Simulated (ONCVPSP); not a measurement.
Ranking ONCV potentials for Fr

All share these settings but for the change named:

* Element: francium (Fr)
* Generator: ONCVPSP 4.0.1
* Type: optimised norm-conserving Vanderbilt (ONCV)
* Functional: LDA (Perdew-Zunger)
* Relativity: fully relativistic
* Frozen core: [Xe] 4f14 5d10
* Valence charge: 9
* Reference configuration: 6s2 6p6 7s1
* Partial waves: 6s+7s: rc 2.45 bohr, ncon 4, nbas 7, qcut 3.8 1/bohr, 2 projectors; 6p: rc 3.25 bohr, ncon 5, nbas 8, qcut 4.2 1/bohr, 2 projectors, debl 0.5 Ha; d scattering state at 0.08 Ha: rc 2.90 bohr, ncon 3, nbas 6, qcut 3.6 1/bohr, 2 projectors, debl 3.1 Ha; f scattering state at 0.19 Ha: rc 3.40 bohr, ncon 4, nbas 8, qcut 3.4 1/bohr, 2 projectors, debl 1.1 Ha
* Local potential: polynomial inside 2.00 bohr (lpopt 4, dvloc0 3 Ha)
* Core correction: Teter function, fcfact 4.5, rcfact 1.4

Open shells are filled in proportion to 2j + 1.

Test errors are all-electron minus pseudo excitation energies from the reference, over 6s2 6p6 7s0; 6s2 6p6 7s0.5; 6s2 6p6 7s0 7p1; 6s2 6p5 7s1. None of these files shows a bound ghost.

The base gives 19.7 meV.

Of 8 variants that were run, those that failed, showed a ghost or another fault, or gave nearly equal values are left out.

A variant can come out equal or close to the base, since the largest error may sit in a test that the change hardly touches while other tests move.

Problem. Rank these variants by their largest absolute test error, smallest first.
A. core correction Teter function, fcfact 3, rcfact 1.4
B. core correction Teter function, fcfact 2.2, rcfact 1.4
C. core correction Teter function, fcfact 7.1, rcfact 1.4
D. core correction Teter function, fcfact 1.5, rcfact 1.4
E. core correction Teter function, fcfact 3.9, rcfact 1.4

Solution. D (11.2 meV), B (13.4 meV), A (15.8 meV), E (18.1 meV), C (25.2 meV).

Cost: 6 timed runs behind this took 10 to 11 s of wall time each (median 11 s), on one thread (processor not recorded).
